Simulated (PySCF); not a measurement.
F6Ga2, neutral, multiplicity 1.

```xyz
8

Ga     0.0000     0.0000     1.4740
Ga     0.0000     0.0000    -1.4740
F     -1.2246     0.0000     0.0000
F      0.0000     1.5481     2.2489
F      0.0000    -1.5481     2.2489
F      1.2246     0.0000     0.0000
F      0.0000     1.5481    -2.2489
F      0.0000    -1.5481    -2.2489
```

Geometry: B3LYP-D3(BJ)/def2-SVP. The isomer is the one that the SMILES or the coordinates give; other isomers of the formula were not compared.

All values below come from KT2/pcSseg-1 (PySCF). Non-relativistic, no solvent.

Computed absolute GIAO shielding of each atom: isotropic value and principal components (ppm):
```tsv
atom	σ(iso)	σ11	σ22	σ33	span
Ga1	1687.7	1466.7	1630.8	1965.5	498.8
Ga2	1687.7	1466.7	1630.8	1965.5	498.8
F3	321.2	234.4	349.4	379.7	145.3
F4	349.4	286.6	313.8	447.7	161.1
F5	349.4	286.6	313.8	447.7	161.1
F6	321.2	234.4	349.4	379.7	145.3
F7	349.4	286.6	313.8	447.7	161.1
F8	349.4	286.6	313.8	447.7	161.1
```
